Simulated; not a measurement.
Harmonic frequencies (cm⁻¹) at PBE0-D4/def2-TZVP from the program: 31, 48, 80, 86, 102, 208, 352, 602, 687, 731, 736, 771, 790, 922, 953, 957, 960, 995, 1119, 1153, 1184, 1220, 1482, 1493, 1501, 2223, 2224, 2230, 2243, 2260, 3018, 3083, 3124.

Each molecule was computed in one conformer, which needn't be the lowest.

Task: Which molecule is it?
A. `CC[SiH](F)[SiH3]`
B. `CO[SiH](O)[SiH3]`
C. `CO[SiH2]O[SiH3]`
D. `OC[SiH2][SiH2]O`

Result: C.

Wall times of runs on species here: PBE0-D4/def2-TZVP vibrational analysis (4 runs), 3.3 to 4.4 min each. They ran on 4 threads of Arm Neoverse V1 or Intel Xeon Platinum 8175M (where recorded). Some shared hosts; development build.
